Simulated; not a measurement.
Reactions of `CCC(C)C`.

Computed with an electronic-structure code on PBE0-D4/def2-TZVP structures; ΔE is electronic, products minus reactants. CCSD(T)/CBS is the MP2 limit (def2-TZVPP, def2-QZVPP) plus CCSD(T) − MP2 in def2-TZVPP, frozen cores. This one scheme is used for every species. Functionals use def2-TZVPP. B3LYP here is the variant with VWN-RPA as its local correlation; programs differ in this. Open shells (•) are unrestricted, without spin–orbit coupling. For Ge outer-core shells are correlated without core-valence functions, which leaves a few kJ/mol of doubt a bond. Scalar relativity is left out up to krypton. Each species was taken in one conformer, which may not be the lowest.

```tsv
reaction	B3LYP-D4 (kJ/mol)	PBE0-D4 (kJ/mol)	PBE-D4 (kJ/mol)	CCSD(T)/CBS(def2) (kJ/mol)
`CCC(C)C` + `[OH][Ge][Cl]` → `CC(C)[O][Ge][Cl]` + `CC`	23	33	29	37
`CCC(C)C` + H₂ → `CC(C)C` + CH₄	-74	-72	-70	-69
`CCC(C)C` + `CC[Si]C` → `CC[Si]CC` + `CC(C)C`	10	11	10	12
`CCC(C)C` + `C=C(O)C=N` → `C=C(C=N)OC` + `CCCC`	77	86	87	83
`CCC(C)C` + CH₃SH → `CCSC` + `CCC`	0	1	-2	5
`CCC(C)C` → `CC(C)C` + `[CH2]` (triplet)	424	430	438	434
`CCC(C)C` + `[OH]`• → `CC[C](C)C`• + H₂O	-92	-93	-108	-90
`CCC(C)C` → `CCCCC`	5	5	5	7
`CCC(C)C` + H₂S → `CCC(C)S` + CH₄	-5	-4	-7	-2
`CCC(C)C` + H₂O → `CCC(C)O` + CH₄	17	23	19	29
```

Largest T1 diagnostic: 0.014, for `[OH][Ge][Cl]`.

Wall-clock times of runs on species here: PBE0-D4/def2-TZVP vibrational analysis (20 runs), 0.15 s to 4.3 min each. They ran on 2 to 4 threads of various AMD EPYC, Arm Neoverse and Intel Xeon processors (where recorded), plus one NVIDIA H100 GPU for one of the runs. Some shared hosts and GPUs; development build.
